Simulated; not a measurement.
Isolated molecules relaxed with PBE0-D4/def2-TZVP; ΔE leaves out vibrations. CBS: MP2 limit from def2 TZ/QZ plus the TZ coupled-cluster correction, frozen cores. Functionals use def2-TZVPP. HSE06 is defined as in plane-wave codes. For Br, Ga outer-core shells are correlated without core-valence functions, which leaves a few kJ/mol of doubt a bond. Scalar relativity is left out up to krypton. One conformer a species, not always the lowest.

`[NH2][GaH][Br]` + `CC(O)F` → `CC(F)[O][GaH][NH2]` + HBr  (ligand exchange at a Ga–Br bond)

`[NH2][GaH][Br]`:

```xyz
6

N     0.875   -0.524    0.141
Ga   -0.689    0.249   -0.306
Br   -1.335    1.926    1.119
H     1.301   -1.274   -0.375
H     1.414   -0.245    0.943
H    -1.566   -0.132   -1.522
```

`CC(O)F`:

Z-matrix (Å, degrees):
```
C
C 1 1.500
H 1 1.091 2 109.3
H 1 1.091 2 110.0 3 119.6
H 1 1.090 2 110.0 3 -120.1
O 2 1.377 1 109.2 3 -56.3
F 2 1.391 1 109.1 3 63.2
H 2 1.098 1 112.4 3 179.2
H 6 0.962 2 108.9 1 -174.9
```

`CC(F)[O][GaH][NH2]`:

Z-matrix (Å, degrees):
```
C
C 1 1.508
H 1 1.093 2 109.9
H 1 1.091 2 109.4 3 -119.6
H 1 1.091 2 110.7 3 120.2
F 2 1.407 1 107.4 3 -61.2
O 2 1.360 1 114.2 3 59.9
H 2 1.097 1 111.7 3 -176.1
Ga 7 1.808 2 121.6 1 -79.7
N 9 1.802 7 109.1 2 -164.9
H 9 1.546 7 124.6 2 18.4
H 10 1.004 9 124.4 7 179.4
H 10 1.005 9 122.6 7 5.7
```

HBr:

Cartesian coordinates in Å:
```
Br -0.114 0.701 -0.023
H 0.114 -0.701 0.023
```

CCSD(T)/CBS gives +0.75 eV.

(1) Another level gave +0.87 eV. Which?
A. MP2/def2-TZVPP
B. r2SCANh/def2-TZVPP
C. BLYP-D4/def2-TZVPP
D. HSE06/def2-TZVPP

Largest T1 diagnostic among the species: 0.013.

Results:

(1) D. HSE06 0.87, MP2/def2-TZVPP 0.73, r2SCANh 0.81, BLYP-D4 0.67 eV.

From BLYP to BHLYP (50 % exact exchange), in def2-TZVPP and without D4, ΔE moves by +0.08 eV. The D4 term adds −0.06 eV with B3LYP and −0.04 eV with PBE0; it sums over pairs of atoms, weighted by their polarisabilities, and B3LYP, whose exchange is more repulsive, gets the larger term. Leaving LDA and LC-ωPBE aside and taking each functional with its dispersion term where it has one, the values, not all of them listed here, spread over 0.16 eV, from BLYP-D4 to HSE06-D4. LDA lies −0.07 eV from PBE without D4.

B3LYP here is the variant with VWN-RPA as its local correlation; programs differ in this.

CCSD(T)/CBS has its own doubt, a few kJ/mol and more with outer-core shells, so smaller differences from it don't rank the levels.

Wall times of runs on species here (2 to 13 atoms): LC-wPBE/def2-TZVPP single point (4 runs), 0.55 to 9.1 s each on 2 threads, plus one NVIDIA H100 GPU for one of the runs; PBE0-D4/def2-TZVPP single point (4 runs), 0.5 to 10 s each on 2 threads, plus one NVIDIA H100 GPU for one of the runs; CCSD(T)/def2-TZVPP single point (4 runs), 0.89 s to 2.4 min each on 2 threads, plus one NVIDIA H100 GPU for one of the runs; PBE0-D4/def2-TZVP vibrational analysis (4 runs), 3.5 s to 3.9 min each on 2 threads, plus one NVIDIA H100 GPU for one of the runs. They ran on AMD EPYC 7R13 or Intel Xeon at 2.5 GHz (where recorded). Some hosts and some GPUs were shared, so the times are rough. The program was a development build.
